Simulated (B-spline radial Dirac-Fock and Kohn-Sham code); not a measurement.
**No⁸⁰⁺: eigenvalues, ΔSCF and the reference**

System: the No⁸⁰⁺ ion in the configuration [Ar] 3d4.

The density-functional columns are spherical, spin-unpolarised Dirac-Kohn-Sham results without Breit or QED terms: −ε is minus the orbital energy of the initial state and ΔSCF the difference of two total energies. The reference in the last column comes from multi-electron Dirac-Fock with separately optimised hole states, Breit and Lamb-shift corrections added in first order. All numbers are from a radial finite-basis atomic code, in eV; a selection of levels is shown. The Kohn-Sham columns are given as differences from the reference. For the 1s level of heavy atoms much of the gap between ΔSCF and the reference is the Breit and QED part, -1064.9 eV here; for other levels the error of the functional can be larger.

| level | LDA −ε − DF | LDA ΔSCF − DF | Dirac-Fock |
| --- | --- | --- | --- |
| 1s | +94.8 | +1080.5 | 156161.7 |
| 2s | -211.5 | +25.6 | 35981.8 |
| 2p1/2 | -114.0 | +186.9 | 35064.7 |
| 2p3/2 | -180.9 | +48.3 | 28581.6 |
| 3s | -117.7 | -21.1 | 13749.5 |
| 3p1/2 | -70.1 | +34.2 | 13364.2 |
| 3p3/2 | -84.4 | +5.3 | 11669.9 |
| 3d | -91.3 | +11.6 | 11008.0 |

Values without a named source are computed, but for edge energies of neutral atoms, which are taken from tables.
